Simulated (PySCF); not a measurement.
## Diatomics of B with the halogens

CCSD(T) with triple-zeta basis sets in PySCF, for the lowest determinant that a PBE0 search found; no spin–orbit coupling. De refers to high-spin ground-configuration atoms.

```csv
M,basis,"reference, frozen orbitals",state (unpaired electrons),Re (Å),ωe (cm⁻¹),De (eV)
F,def2-TZVPP,"RHF, 2",singlet (closed shell),1.273,1396,7.70
Cl,def2-TZVPP,"RHF, 6",singlet (closed shell),1.724,842,5.17
Br,def2-TZVPP,"RHF, 10",singlet (closed shell),1.897,691,4.46
I,def2-TZVPP,"RHF, 5",singlet (closed shell),2.128,586,3.65
At,def2-TZVPP,"RHF, 5",singlet (closed shell),2.228,544,3.35
```

The shortest bond is that of BF (1.273 Å), the longest that of BAt (2.228 Å). BF is bound most strongly (7.70 eV) and BAt least (3.35 eV).

Down a group the atoms grow and get heavier, so bonds lengthen and wavenumbers fall; this series shows no clear exception.

Correlated steps freeze the inner cores (2 to 10 orbitals); shallow outer-core shells are correlated. These are scalar-relativistic numbers at best; spin–orbit coupling would shift them, the dissociation energy most. Where the molecule has an RHF reference, its open-shell atoms are computed with UHF.
